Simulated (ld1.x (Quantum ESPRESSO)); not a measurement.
## niobium (Nb): excitation energies, all-electron against PAW

* Element: niobium (Nb)
* Generator: ld1.x (Quantum ESPRESSO) 7.5
* Type: PAW
* Functional: PBEsol
* Relativity: scalar-relativistic
* Frozen core: [Ar] 3d10 4s2
* Valence charge: 11
* Reference configuration: 4p6 4d4 5s0.5 5p0 (charge +0.5)
* Partial waves: 5s (bound): rcut 2.55, rcutus 3.40 bohr; 5s channel at 0.3 Ry: rcut 2.55, rcutus 3.40 bohr; 4p (bound): rcut 1.95, rcutus 2.20 bohr; 5p (bound, empty): rcut 1.95, rcutus 2.20 bohr; 4d (bound): rcut 1.45, rcutus 1.65 bohr; 4d channel at 2.6 Ry: rcut 1.45, rcutus 1.65 bohr
* Local potential: all-electron potential smoothed inside 3.10 bohr (lloc = -1)
* Core correction: Bessel-smoothed model core inside 1.05 bohr
* Augmentation charge: PSQ, inside the norm-conserving radii

Energies are relative to the spin-unpolarised reference configuration 4p6 4d4 5s0.5 5p0; without spin polarisation the order of configurations can differ from experiment. Not all tests gave a result: test run stopped at test 5 of 7 (negative rho), 1 before it not solved. Left out of the table: 4p6 4d3 5s0 5p0 (solver errors, printed error -655 eV).

```
valence configuration  charge  ΔE all-electron (eV)  error AE − PS (meV)
      4p6 4d4 5s1 5p0       0                -2.653                 +0.6
      4p6 4d4 5s0 5p0      +1                 3.999                 -1.0
      4p6 4d4 5s0 5p1       0                 0.341                 +0.1
```

Levels in the configuration 4p6 4d4 5s1 5p0:

```json
{"level": "4p", "all-electron (eV)": "-34.492", "pseudo (eV)": "-34.493"}
{"level": "4d", "all-electron (eV)": "-3.056", "pseudo (eV)": "-3.056"}
{"level": "5s", "all-electron (eV)": "-4.013", "pseudo (eV)": "-4.013"}
```

Run time: the run behind this took 2.2 s of wall time on one thread (processor not recorded).
